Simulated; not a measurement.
`C[CH2][SnH]([F])[F]` + silanol → `[F][SnH]([F])[O][SiH3]` + ethane at 298.15 K and 1 bar (ligand exchange at the Sn–C bond).

Program: an electronic-structure code. Geometries: PBE0-D4/def2-TZVP. ΔE: electronic, gas phase. CCSD(T)/CBS is the MP2 limit (def2-TZVPP, def2-QZVPP) plus CCSD(T) − MP2 in def2-TZVPP, frozen cores. This one scheme is used for every species. def2 core potentials past Kr. For Sn outer-core shells are correlated without core-valence functions, which leaves a few kJ/mol of doubt a bond. Each species was taken in one conformer, which may not be the lowest.

```csv
species,CCSD(T)/CBS energy (Eh),H − E (kJ/mol),S (J/(mol·K))
`C[CH2][SnH]([F])[F]`,-493.39757,222.4,376.4
`O[SiH3]`,-366.69042,113.5,257.8
`[F][SnH]([F])[O][SiH3]`,-780.38706,129.9,403.7
`CC`,-79.71954,207.7,227.7
```

H − E and S are ideal-gas, rigid-rotor, harmonic terms from PBE0-D4/def2-TZVP, for one conformer and one mirror image of each species. 1 Eh = 2625.50 kJ/mol, R = 8.31446 J/(mol·K).

**Question.** By hand: ΔE, ΔH, ΔS and ΔG.

**Answer.** ΔE = (-780.38706) + (-79.71954) − (-493.39757) − (-366.69042) = -0.01861 Eh = -48.9 kJ/mol. Δ(H − E) = 129.9 + 207.7 − 222.4 − 113.5 = 1.7, so ΔH = -47.2 kJ/mol. ΔS = 403.7 + 227.7 − 376.4 − 257.8 = -2.8 J/(mol·K). ΔG = -47.2 − 298.15 × (-2.8)/1000 = -46.4 kJ/mol.

**Question.** By hand: the equilibrium constant, and the temperature at which ΔG would vanish if ΔH and ΔS stayed fixed.

**Answer.** log₁₀ K = −ΔG/(RT ln 10) = 8.1. ΔG = 0 at ΔH/ΔS = 16857 K, far beyond where these terms or the molecules hold.

The number of gas molecules stays the same, so ΔS is small and ΔH decides. A doubt of 5 kJ/mol in ΔE shifts log₁₀ K by 0.9 here. Other conformers and mirror images would add mixing entropy, several J/(mol·K) or more a flexible species. Modes under 60 cm⁻¹, often nearly free rotors, make the harmonic entropy too high. These are equilibria of isolated gas molecules and say nothing of rates. Largest T1 diagnostic: 0.014 (customary marks: 0.02 for closed shells, 0.045 for open ones).

Wall-clock times of runs on species here (6 to 11 atoms): PBE0-D4/def2-TZVPP single point (4 runs), 0.65 to 5.5 s each on 2 to 4 threads; MP2/def2-QZVPP single point (3 runs), 4.3 to 41 s each on 2 to 4 threads; PBE0-D4/def2-TZVP relaxation (4 runs), 2.7 to 48 s each on 2 to 4 threads; PBE0-D4/def2-TZVP vibrational analysis (4 runs), 20 s to 5.1 min each on 2 to 4 threads; CCSD(T)/def2-TZVPP single point (4 runs), 5.5 s to 10 min each on 2 to 4 threads; CCSD(T)/def2-QZVPP single point, 4.8 min on 2 threads. The processor wasn't recorded. The program was a development build.
